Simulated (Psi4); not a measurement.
C$_{7}$H$_{8}$, charge +1, doublet, at a GFN2-xTB geometry (a state made from the parent by changing its charge; the spin is typed, not shown lowest). Base run: MP2/STO-3G (Psi4).

The Psi4 input:
```
memory 2 GB

molecule {
1 2
  C     1.17486600   -0.47772752    0.64346424
  C     0.78808183    0.81384632    0.85974479
  C    -0.27270495    1.14091680   -0.16480281
  C    -1.32582170    0.24940099    0.45008430
  C    -0.93903754   -1.04217285    0.23380375
  C     0.36763190   -0.99733600   -0.52286403
  C     0.18725884    0.28323646   -1.35653456
  H     1.88225086   -1.06032231    1.20773834
  H     1.12040016    1.48369710    1.63374723
  H    -0.52038085    2.18306297   -0.32266910
  H    -2.18604264    0.60082512    0.99298053
  H    -1.42419194   -1.94319429    0.56697164
  H     0.70397232   -1.90537355   -1.00729843
  H    -0.57381316    0.18453533   -2.12817486
  H     1.11615896    0.63578433   -1.80066947
}

set basis sto-3g
set reference uhf
set freeze_core true

energy('mp2')
print_variables()
```

Variants of this job, named by their change:

```tsv
change	basis functions	E (Eh)	MP2 correlation (Eh)	core-seconds (rough)
base	43	-266.58052	-0.37810	5
basis = def2-SV(P)	114	-270.01734	-0.85266	10
basis = def2-SVP	…	…	…	10
basis = 6-31G**	145	-270.32489	-0.91677	10
basis = def2-SVPD	204	-270.13630	-0.93501	20
basis = 6-311++G**	…	…	…	40
basis = aug-cc-pVDZ	233	-270.35283	-0.93040	30
basis = aug-pcseg-1	233	-270.25921	-0.93119	30
basis = 6-311+G(2d,p)	237	-270.45396	-0.99209	30
basis = def2-TZVP	265	-270.55543	-1.07097	30
basis = pcseg-2	322	-270.55102	-1.08200	40
basis = cc-pVTZ	322	…	…	50
basis = def2-TZVPP	…	…	…	40
```

Q: What belongs in the gaps?

A: 
- basis = def2-SVP, basis functions: 138
- basis = def2-SVP, E (Eh): -270.09308
- basis = def2-SVP, MP2 correlation (Eh): -0.90402
- basis = 6-311++G**, basis functions: 210
- basis = 6-311++G**, E (Eh): -270.40952
- basis = 6-311++G**, MP2 correlation (Eh): -0.95660
- basis = cc-pVTZ, E (Eh): -270.57433
- basis = cc-pVTZ, MP2 correlation (Eh): -1.09425
- basis = def2-TZVPP, basis functions: 329
- basis = def2-TZVPP, E (Eh): -270.57894
- basis = def2-TZVPP, MP2 correlation (Eh): -1.09172

Totals compare only among sets that treat the same electrons; sets with core potentials leave the core out.

Open shells are given as the SCF converged; they aren't shown to be the lowest states, and a large step between rows can be another state.
